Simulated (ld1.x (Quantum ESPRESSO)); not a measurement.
**Transferability test, TM potential for Cm (Z = 96)**

ld1.x (Quantum ESPRESSO) 7.5 input, shortened:

```
&input
   title='Cm', zed=96., rel=1, dft='PZ', iswitch=3,
   config='[Rn] 5f8 6d0 7s2 7p0'
 /
 &inputp
   pseudotype=2, tm=.true., lloc=-1, rcloc=1.90,
   nlcc=.true., new_core_ps=.true., rcore=0.85
 /
4
6S  1  0   2.00   0.00  1.30  1.30  0.0
6P  2  1   6.00   0.00  1.60  1.60  0.0
6D  3  2   0.00   0.00  3.45  3.45  0.0
5F  4  3   8.00   0.00  1.45  1.45  0.0
 &test
   configts(1)='5f8 6s2 6p6 6d0 7s2 7p0'
 /
```

Occupied shells without a wave of their own: 7s. They enter only through the test configuration that unscreens the potential, and ld1.x also counts them in the model core charge.

Energies are relative to the spin-unpolarised reference configuration 5f8 6s2 6p6 6d0 7s2 7p0; without spin polarisation the order of configurations can differ from experiment. Spin-polarised rows fill each open shell by Hund’s rule, majority spin first.

ld1.x takes every shell without a wave as core, so the model core holds the 7s electrons as well and exchange and correlation see them twice. This cancels in the reference configuration, but the file is broken for other ones, and its errors say nothing about a proper core correction.

```tsv
valence configuration	charge	ΔE all-electron (eV)	error AE − PS (meV)
5f7 6s2 6p6 6d1 7s2 7p0	0	3.399	-23
5f7 6s2 6p6 6d1 7s1 7p0	+1	10.784	-79
5f7 6s2 6p6 6d1 7s0 7p0	+2	23.931	-404
5f7 6s2 6p6 6d0 7s2 7p1	0	4.854	+5.2
5f6 6s2 6p6 6d2 7s2 7p0	0	9.645	-227
5f6 6s2 6p6 6d2 7s1 7p0	+1	17.551	-262
5f7 6s2 6p6 6d1 7s0 7p1	+1	15.400	-18
5f8 6s2 6p6 6d0 7s2 7p0 (spin-polarised)	0	-4.301	+132
5f7 6s2 6p6 6d1 7s2 7p0 (spin-polarised)	0	-3.352	+197
```

Levels in the configuration 5f7 6s2 6p6 6d0 7s2 7p1:

```csv
level,all-electron (eV),pseudo (eV)
5f,-9.572,-9.559
6s,-58.995,-58.912
6p,-28.705,-28.593
7s,-6.084,-5.979
7p,-2.031,-1.930
```

These tests converged, but a pseudo level misses the all-electron one widely, so the file describes the atom poorly there or has found another state: 5f7 6s2 6p6 6d1 7s1 7p0: empty 7p by 3.9 eV; 5f7 6s2 6p6 6d1 7s0 7p0: empty 7p by 7.4 eV.

Timing: the run behind this took 3.6 s of wall time on one thread (processor not recorded).
